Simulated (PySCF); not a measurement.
**Spinor energies of Bh⁸⁰⁺ (bohrium, charge +80)**

Start: [Ar] 3d9; 3d3/2 filled at m_j = -3/2, -1/2, +1/2, +3/2; 3d5/2 filled at m_j = -3/2, -1/2, +1/2, +3/2, +5/2. Calculated with PySCF 2.14 in an uncontracted even-tempered set (14 s from 33 bohr⁻², ratio 2.8; 13 p from 43 bohr⁻², ratio 2.8; 8 d from 43 bohr⁻², ratio 2.8; 3 f from 150 bohr⁻², ratio 3): generalised Hartree-Fock with the X2C-1e Hamiltonian and a Gaussian nucleus; one run each with spin-orbit coupling (SO) switched off, then screened by Boettger's factors.

```
spinor shell  electrons  ε, spin-free (eV)  ε, screened SO (eV)  weight of nominal j (screened SO)  rms radius, screened SO (bohr)
       1s1/2          2          -176329.1            -176118.0                              1.000                          0.0118
       2s1/2          2           -40110.7             -40044.7                              1.000                          0.0482
       2p1/2          2           -32600.9             -39051.6                              1.000                          0.0396
       2p3/2          4           -32600.9             -30626.2                              1.000                          0.0512
       3s1/2          2           -14755.4             -14736.8                              1.000                           0.122
       3p1/2          2           -12668.0             -14303.9                              1.000                           0.115
       3p3/2          4           -12668.0             -12144.8                              1.000                           0.136
       3d3/2          4           -11311.1             -11548.6                              1.000                           0.116
       3d5/2          5           -11311.1             -11149.1                              1.000                           0.121
```

```tsv
quantity	spin-free	screened SO
E (hartree)	-34625.43763	-34874.75860
M_J	5/2	5/2
⟨J²⟩	8.750	8.750
⟨L²⟩	6.000	6.363
⟨S²⟩	0.750	1.113
```

Each row is a mean over spinors that exchange with the open shell spreads, by up to 41.363 eV (3p3/2).

Breit and QED terms are absent; they matter most for the inner s and p1/2 levels.

Densities and radii are taken from the X2C orbitals without a picture-change correction, which distorts them close to the nucleus.

Without spin-orbit coupling the j labels of p, d and f shells carry no meaning; the spin-free column gives the mean over the occupied spinors of each nl shell.

Time and hardware: the PySCF run behind this needed 6 s on one thread of Arm Neoverse V1. The host was shared with other jobs. Work shared with other runs, such as the integrals, isn't counted.
